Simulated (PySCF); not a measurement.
PBE on Po²⁺ (polonium, charge +2)

Configuration: [Xe] 4f14 5d10 6s2 6p2, high-spin 3P determinant. All numbers are calculated (PySCF 2.14, scalar relativity through the core potential, in aug-cc-pwCVDZ-PP with ECP60MDF).

```json
{"Total energy": "-236.8476 hartree", "One-electron energy": "-396.7737 hartree", "Hartree (Coulomb) energy": "177.6851 hartree", "Exchange-correlation energy": "-17.7590 hartree", "⟨S²⟩": "2.0011", "⟨L²⟩": "2.004", "Sum of ⟨r⟩": "28.11 bohr", "Sum of ⟨r²⟩": "45.78 bohr²", "Traceless quadrupole moment −½Σ⟨3z² − r²⟩ along its main axis": "2.66 e·bohr²"}
```

```csv
shell,electrons,mean orbital energy (hartree),spread (hartree),"rms radius, mean of both spins (bohr)"
5s α,1,-6.97901,0,0.868
5s β,1,-6.97241,0,0.868
5p α,3,-4.61413,0.01994,0.985
5p β,3,-4.60845,0.02510,0.985
5d α,5,-1.88950,0.02159,1.26
5d β,5,-1.87754,0.03038,1.26
6s α,1,-1.26576,0,2.09
6s β,1,-1.21487,0,2.09
6p α,2,-0.80103,0,2.63
```

Energies and moments cover only the electrons outside the core potential. Spin-orbit coupling is strong in this species (close to jj coupling), so the high-spin LS determinant is a model state, not a physical level.
